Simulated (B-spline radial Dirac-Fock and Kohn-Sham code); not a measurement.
## The K (1s) hole of dubnium ions: width and yield against charge

Calculated with a radial atomic solver, using one-electron (LDA, Dirac) transition rates at Dirac-Fock energies. Tabulated ground configurations, configuration averages; single configurations, so decays that open only by mixing (as 1s 2s² with 1s 2p² in Be-like ions) are missing and such tiny yields are far too low.

```
 ion      configuration  radiative (eV)  non-radiative (eV)  yield
  Db  [Rn] 5f14 6d3 7s2             153                2.74  0.982
 Db⁺  [Rn] 5f14 6d2 7s2             153                2.74  0.982
Db²⁺  [Rn] 5f14 6d2 7s1             153                2.74  0.982
Db³⁺      [Rn] 5f14 6d2             153                2.74  0.982
Db⁴⁺      [Rn] 5f14 6d1             153                2.74  0.982
Db⁵⁺          [Rn] 5f14             153                2.74  0.982
```
